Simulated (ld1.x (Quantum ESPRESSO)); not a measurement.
# PBEsol RRKJ dataset for uranium, scalar-relativistic all-electron reference.

* Element: U (Z = 92)
* Generator: ld1.x (Quantum ESPRESSO) 7.5
* Type: norm-conserving RRKJ (Kleinman–Bylander form)
* Functional: PBEsol
* Relativity: scalar-relativistic
* Frozen core: [Xe] 4f14 5d10 6s2
* Valence charge: 12
* Reference configuration: 5f3 6p6 6d1 7s2 7p0
* Partial waves: 7s (bound): rc 3.00 bohr; 6p (bound): rc 1.95 bohr; 5f (bound): rc 1.75 bohr; 6d (bound): rc 3.25 bohr
* Local potential: the d channel
* Core correction: a·sin(br)/r model core inside 1.30 bohr
* rho0: 0.005

All-electron outer shells of the reference configuration (PBEsol, scalar-relativistic, ld1.x):

```tsv
shell	level (eV)	outermost node (bohr)	outermost maximum (bohr)
5d	-98.94	0.43	0.80
6s	-47.92	0.78	1.35
6p	-23.26	0.89	1.61
7s	-4.27	1.75	3.46
5f	-3.36	0.44	1.07
6d	-2.35	1.07	2.41
7p	-1.13	2.22	4.91
```

**Question.** Is a potential produced?

**Answer.** No. ld1.x (Quantum ESPRESSO) 7.5 stopped with "compute_chi: n is too large": the Bessel-function wave could not be built (negative determinant in compute_phi), and the routine for χ then failed on it.

Run time: the run behind this lasted 0.16 s of wall time on one thread (processor not recorded).
